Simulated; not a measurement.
Task: These are the eigenvalues of the occupied orbitals of an atom or ion with whole-number occupations (eV). Calculated with a radial shooting solver on a logarithmic mesh with Libxc functionals: scalar-relativistic Kohn-Sham, SCAN, spin-polarised, spherical densities, finite nucleus; meta-GGA in the generalised Kohn-Sham scheme; Fermi nuclear charge, rms radius of each element as measured or else 0.836 A^(1/3) + 0.57 fm.

orbital  eigenvalue
1s down   -139421.3
1s up     -139421.3
2s up     -27105.03
2s down   -27104.97
2p up     -21940.25
2p down   -21940.20
3s up     -7234.431
3s down   -7233.684
3p up     -5820.128
3p down   -5819.257
3d up     -4725.257
3d down   -4724.464
4s up     -2139.125
4s down   -2138.553
4p up     -1676.708
4p down   -1676.190
4d up     -1257.465
4d down   -1256.800
4f up     -832.8912
4f down   -831.8079
5s up     -706.4104
5s down   -703.4154
5p up     -557.0477
5p down   -553.2593
5d up     -409.6245
5d down   -405.1054
6s up     -303.5299
6s down   -299.7059
5f up     -266.7263

Which element is it, and in what charge state? The configuration may be excited. Open shells, if any, are filled with parallel spins first.

Result: Z = 99, einsteinium, charge +15: Es15+ in [Hg] 5f4. The list shows which subshells hold electrons but not how many an open one holds; the 1s level, -5123.6 hartree, gives Z - s = 101.2 by -(Z - s)^2/2, which with screening and relativity narrows Z to a few neighbours, and the depths of the outer levels then fix element, charge and occupations together.

Time and hardware: the calculation behind this took 0.38 s on one thread (processor not recorded).
